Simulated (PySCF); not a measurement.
Checking a proposed structure

A compound C$_{5}$H$_{9}$ClSi gives the data below (simulated from a calculation) and was assigned the structure `ClC1=C[SiH2]CCC1`.

13C{1H} NMR (computed): δ 137.0 (CH), 133.2 (CH), 27.0 (CH2), 19.6 (CH2), 15.4 (CH2).

1H NMR (400 MHz, computed): δ 6.03 (m, 1H), 5.98 (m, 1H), 5.31 (m, 1H), 2.57 (m, 1H), 2.33 (m, 1H), 1.90 (m, 1H), 1.68 (m, 1H), 1.23 (m, 1H), 1.13 (m, 1H).

One conformer, gas phase, non-relativistic Hamiltonian. Structure optimised with GFN2-xTB; NMR shieldings at PBE0/pcSseg-1/GIAO; PySCF.

Chemical shifts δ = σref − σ; 1H, 13C vs TMS, all at this level.

(1) Compare with the shifts computed for the proposed structure, pairing carbons in order of shift.

(2) Which isomer fits?

Answers

(1) Mapped SMILES: `[Cl:1][C:2]1=[CH:3][SiH2:4][CH2:5][CH2:6][CH2:7]1`. Each H is labelled by its parent atom.

```json
{"atom": "C2", "computed for proposal": "164.0", "given list": "137.0", "difference": "+27.0"}
{"atom": "C3", "computed for proposal": "121.2", "given list": "133.2", "difference": "-12.0"}
{"atom": "C7", "computed for proposal": "41.7", "given list": "27.0", "difference": "+14.7"}
{"atom": "C6", "computed for proposal": "27.5", "given list": "19.6", "difference": "+7.9"}
{"atom": "C5", "computed for proposal": "7.6", "given list": "15.4", "difference": "-7.8"}
```

The rms difference is 15.6 ppm and the largest +27.0 ppm at C2 (fully substituted alkene carbon). The carbon types in order of shift don't match either: C, CH, CH2, CH2, CH2 for the proposal against CH, CH, CH2, CH2, CH2 in the data. The proposal doesn't fit.

(2) `Cl[Si@@H]1CC=CCC1`.

1. Carbon types of the structure: 2 × CH, 3 × CH2, leaving 1 H on heteroatoms.
2. δC 137.0, 133.2: alkene CH; as expected for a trigonal carbon in a double bond.
3. δC 27.0: allylic sp3 CH2; a saturated carbon with 2 carbon neighbours and no heteroatom attached.
4. δH 6.03, 5.98: hydrogen on an alkene CH; attached to an sp2 carbon and in the plane of the double bond.
5. δH 2.57, 2.33: hydrogen on an allylic sp3 CH2; allylic position.

Other isomers checked: C/C(CCl)=C1\C[SiH2]1 (rms 16.9 ppm); C#C[C@](C)(Cl)[SiH2]C (rms 34.2 ppm).

This is the structure that produced the data.

Shifts are as computed. Against solution values, carbons near 30 ppm lie about +3 ppm off and those near 130 ppm about +5 ppm. Of 1309 compounds with measured shifts, 239 miss one by over three times the rms of a fit or turn the order of signals round; such compounds aren't used in these exercises. No couplings were computed; multiplicities are counted from neighbouring protons, with m where these are inequivalent, close in shift, in a saturated or five-membered ring or joined by F or P, and br s for small geminal =CH2 splittings.

Time and hardware: 4 timed runs behind this (PBE0/pcSseg-1 NMR shielding; inputs of 16 atoms) needed 28 to 48 s of wall time each, on one thread of Arm Neoverse N1 or Arm Neoverse V1. The hosts were shared with other jobs.
